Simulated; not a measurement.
Values are calculated unless marked as measured or tabulated.
Fractional charge and spin in the 7p shell of flerovium: the spin-up occupation runs from 0 to 1 and the spin-down occupation from 0 to 1; the fullest corner is Fl, [Rn] 5f14 6d10 7s2 7p(up 1, down 1). Level of theory: scalar-relativistic Kohn-Sham, BLYP, spin-polarised, spherical densities, finite nucleus; Fermi nuclear charge, rms radius of each element as measured or else 0.836 A^(1/3) + 0.57 fm (a radial shooting solver on a logarithmic mesh with Libxc functionals). Energy (eV) above the fullest corner. The planes named below are the two flat planes that join the four corners, with an edge along up + down = one added electron.

\begin{tabular}{lrrrrr}
down \ up & 0 & 0.25 & 0.5 & 0.75 & 1 \\ \hline
0 & 18.768 & 14.932 & 11.530 & 8.552 & 5.988 \\
0.25 & 14.932 & 11.562 & 8.613 & 6.075 & 3.938 \\
0.5 & 11.530 & 8.613 & 6.105 & 3.994 & 2.267 \\
0.75 & 8.552 & 6.075 & 3.994 & 2.294 & 0.960 \\
1 & 5.988 & 3.938 & 2.267 & 0.960 & 0.000 \\
\end{tabular}

Corners above the fullest one (they belong to Fl+ and the next ion): (up 1, down 0) 5.988 eV, (up 0, down 1) 5.988 eV, (up 0, down 0) 18.768 eV. With half an added electron in each spin the energy lies 0.117 eV from the planes, and with half an added electron in spin up alone -0.848 eV. The planes are only a guide here: the flat-plane condition holds for ground states with one frontier orbital, while this shell is degenerate and averaged over m.

Cost: 15 timed runs behind this needed 0.52 to 7.3 s of wall time each (median 0.67 s), on one thread (processor not recorded).
